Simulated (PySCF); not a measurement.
The aim was a calculation of silicon atom (Si), triplet with PySCF with TPSS/6-31G*.

Input for PySCF:
```python
from pyscf import gto, scf, dft

mol = gto.M(
    atom='''
Si    0.00000000    0.00000000    0.00000000
''',
    basis='6-31g*',
    spin=2,
    verbose=4,
)

mf = dft.UKS(mol)
mf.xc = 'tpss,lyp'
mf.kernel()
```

The log (banner, timings and long lists left out):

```
PySCF version 2.14.0

[INPUT] verbose = 4
[INPUT] num. atoms = 1
[INPUT] num. electrons = 14
[INPUT] charge = 0
[INPUT] spin (= nelec alpha-beta = 2S) = 2
[INPUT] symmetry False subgroup None
[INPUT] Mole.unit = angstrom
[INPUT] Symbol           X                Y                Z      unit          X                Y                Z       unit  Magmom
[INPUT]  1 Si     0.000000000000   0.000000000000   0.000000000000 AA    0.000000000000   0.000000000000   0.000000000000 Bohr   0.0

nuclear repulsion = 0
number of shells = 8
number of NR pGTOs = 51
number of NR cGTOs = 18
basis = 6-31g*
ecp = {}

******** <class 'pyscf.dft.uks.UKS'> ********
method = UKS
initial guess = minao
damping factor = 0
level_shift factor = 0
DIIS = <class 'pyscf.scf.diis.CDIIS'>
diis_start_cycle = 1
diis_space = 8
diis_damp = 0
SCF conv_tol = 1e-09
SCF conv_tol_grad = None
SCF max_cycles = 50
direct_scf = True
direct_scf_tol = 1e-13
number electrons alpha = 8  beta = 6
XC library pyscf.dft.libxc version 7.1.2
    S. Lehtola, C. Steigemann, M. J. T. Oliveira, and M. A. L. Marques,  SoftwareX 7, 1–5 (2018)
XC functionals = tpss,lyp
    J. Tao, J. P. Perdew, V. N. Staroverov, and G. E. Scuseria,  Phys. Rev. Lett. 91, 146401 (2003)
    J. P. Perdew, J. Tao, V. N. Staroverov, and G. E. Scuseria,  J. Chem. Phys. 120, 6898 (2004)
    C. Lee, W. Yang, and R. G. Parr,  Phys. Rev. B 37, 785 (1988)
    B. Miehlich, A. Savin, H. Stoll, and H. Preuss,  Chem. Phys. Lett. 157, 200 (1989)
radial grids:
    Treutler-Ahlrichs [JCP 102, 346 (1995); DOI:10.1063/1.469408] (M4) radial grids

becke partition: Becke, JCP 88, 2547 (1988); DOI:10.1063/1.454033
pruning grids: <function nwchem_prune>
grids dens level: 3
symmetrized grids: False
atomic radii adjust function: <function treutler_atomic_radii_adjust>
small_rho_cutoff = 0
Set gradient conv threshold to 3.16228e-05
tot grids = 19184
init E= -289.365304977457

cycle= 1 E= -289.406195093798  delta_E= -0.0409  |g|= 0.0528  |ddm|= 0.811
cycle= 2 E= -289.409007885495  delta_E= -0.00281  |g|= 0.0213  |ddm|= 0.203
cycle= 3 E= -289.409452260006  delta_E= -0.000444  |g|= 0.00271  |ddm|= 0.0719
cycle= 4 E= -289.409461420783  delta_E= -9.16e-06  |g|= 7.98e-05  |ddm|= 0.00762
cycle= 5 E= -289.409461429382  delta_E= -8.6e-09  |g|= 8.33e-06  |ddm|= 0.000254
cycle= 6 E= -289.409461429481  delta_E= -9.86e-11  |g|= 6.81e-07  |ddm|= 3.82e-05
Extra cycle  E= -289.409461429481  delta_E= -6.82e-13  |g|= 3.45e-07  |ddm|= 3.69e-06
converged SCF energy = -289.409461429481  <S^2> = 2.0021401  2S+1 = 3.0014264
```

Question: Find the mistake and give the fix.

Answer: The correlation part of another functional was typed. The run ends without an error, but with the wrong result: -289.40946 Eh against -289.36820 Eh for the correct input (-25.89 kcal/mol). Signs: functional in use tpss,lyp in place of tpss. Mend: 'tpss'.
```diff
 mf = dft.UKS(mol)
-mf.xc = 'tpss,lyp'
+mf.xc = 'tpss'
 mf.kernel()
```
